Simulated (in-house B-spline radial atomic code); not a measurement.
Ionisation energies along the 18-electron series, configuration [Ne] 3s2 3p6, as differences of self-consistent energies. NIST's values go from ground level to ground level; the uncertainty of those that are theory runs from under 0.1 % in few-electron ions to several per cent in heavy many-electron ones. Computed with an all-electron radial atomic-structure program (B-spline basis): non-relativistic Hartree-Fock, average of the configuration, point nuclei.

This level leaves out relativity, spin-orbit splitting included, which matters for heavy ions.

```csv
ion,configuration after,ionisation energy (eV),IE/(q+1)² (eV),-ε less Coulomb ΔSCF (eV),tabulated value (eV),tabulated kind,computed minus tabulated (eV)
W56+,[Ne] 3s2 3p5,5644.1,1.7372,1.0252,5719,semi-empirical,-75
Re57+,[Ne] 3s2 3p5,5831.0,1.7333,1.0254,5919,tabulated theory,-88
Os58+,[Ne] 3s2 3p5,6020.9,1.7297,1.0256,6115,tabulated theory,-94
Ir59+,[Ne] 3s2 3p5,6213.9,1.7261,1.0259,6315,tabulated theory,-101
Pt60+,[Ne] 3s2 3p5,6409.8,1.7226,1.0261,6517,tabulated theory,-107
Au61+,[Ne] 3s2 3p5,6608.8,1.7193,1.0263,6724,tabulated theory,-115
Hg62+,[Ne] 3s2 3p5,6810.9,1.716,1.0265,6933,tabulated theory,-122
Tl63+,[Ne] 3s2 3p5,7015.9,1.7129,1.0267,7146,tabulated theory,-130
Pb64+,[Ne] 3s2 3p5,7224.0,1.7098,1.027,7362,tabulated theory,-138
Bi65+,[Ne] 3s2 3p5,7435.1,1.7069,1.0272,7580,tabulated theory,-145
Po66+,[Ne] 3s2 3p5,7649.2,1.704,1.0274,7810,tabulated theory,-161
At67+,[Ne] 3s2 3p5,7866.4,1.7012,1.0276,8030,tabulated theory,-164
Rn68+,[Ne] 3s2 3p5,8086.5,1.6985,1.0278,8260,tabulated theory,-173
Fr69+,[Ne] 3s2 3p5,8309.7,1.6959,1.028,8500,tabulated theory,-190
Ra70+,[Ne] 3s2 3p5,8536.0,1.6933,1.0281,8730,tabulated theory,-194
Ac71+,[Ne] 3s2 3p5,8765.2,1.6908,1.0283,8970,tabulated theory,-205
Th72+,[Ne] 3s2 3p5,8997.5,1.6884,1.0285,9220,tabulated theory,-223
Pa73+,[Ne] 3s2 3p5,9232.8,1.686,1.0287,9460,tabulated theory,-227
U74+,[Ne] 3s2 3p5,9471.1,1.6837,1.0289,9720,tabulated theory,-249
Np75+,[Ne] 3s2 3p5,9712.4,1.6815,1.0291,9970,tabulated theory,-258
Pu76+,[Ne] 3s2 3p5,9956.8,1.6793,1.0292,10230,tabulated theory,-273
Am77+,[Ne] 3s2 3p5,10204.2,1.6772,1.0294,10490,tabulated theory,-286
Cm78+,[Ne] 3s2 3p5,10454.6,1.6751,1.0296,10760,tabulated theory,-305
Bk79+,[Ne] 3s2 3p5,10708.0,1.6731,1.0297,11020,tabulated theory,-312
```

Run times: 48 timed runs behind this took 0.02 to 0.12 s of wall time each (median 0.04 s), on one thread (processor not recorded).
